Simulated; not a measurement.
Values are calculated unless marked as measured or tabulated.
Ionisation of the radium ion Ra3+, [Hg] 6p5, to Ra4+, [Hg] 6p4, under several functionals. Dirac Kohn-Sham, spin-unpolarised, spherical densities, point nucleus; open shells fill j = l - 1/2 first; a radial shooting solver on a logarithmic mesh with Libxc functionals.

| functional | E(Ra3+) (hartree) | Exc (hartree) | IE (eV) | -e(HOMO) (eV) | <r> HOMO (bohr) | IE error (eV) |
|---|---|---|---|---|---|---|
| exchange-only LDA | -25026.4513 | -418.7530 | 41.248 | 35.978 | 2.071 | +0.248 |
| AM05 | -25036.2107 | -428.5958 | 42.476 | 37.207 | 2.055 | +1.476 |
| OLYP | -25056.8279 | -449.5531 | 42.419 | 37.164 | 2.053 | +1.419 |
| revPBE | -25049.0027 | -441.4955 | 42.394 | 37.139 | 2.058 | +1.394 |
| SOGGA | -25041.4801 | -433.9071 | 42.402 | 37.140 | 2.056 | +1.402 |
| LDA (Slater exchange, Perdew-Wang correlation) | -25035.6121 | -427.9888 | 42.703 | 37.416 | 2.059 | +1.703 |
| XLYP | -25050.9907 | -443.4901 | 42.297 | 37.019 | 2.068 | +1.297 |
| B86b exchange with PBE correlation | -25050.1518 | -442.6542 | 42.468 | 37.206 | 2.059 | +1.468 |
| LDA (Slater exchange, Perdew-Zunger correlation) | -25035.6236 | -428.0007 | 42.704 | 37.418 | 2.059 | +1.704 |

NIST Atomic Spectra Database: 41 eV (theoretical). Closest: exchange-only LDA. The Delta-SCF values span 1.46 eV, the total energies 30.38 hartree. The highest occupied level is 6p3/2. Spin polarisation and multiplet splitting are left out, so open shells lie too high by an amount that depends on their filling.

Beside tabulated values, note that spin-unpolarised runs miss the spin-polarisation part of the exchange energy of open shells.

Cost: 18 timed runs behind this needed 0.24 to 0.26 s of wall time each (median 0.25 s), on one thread (processor not recorded).
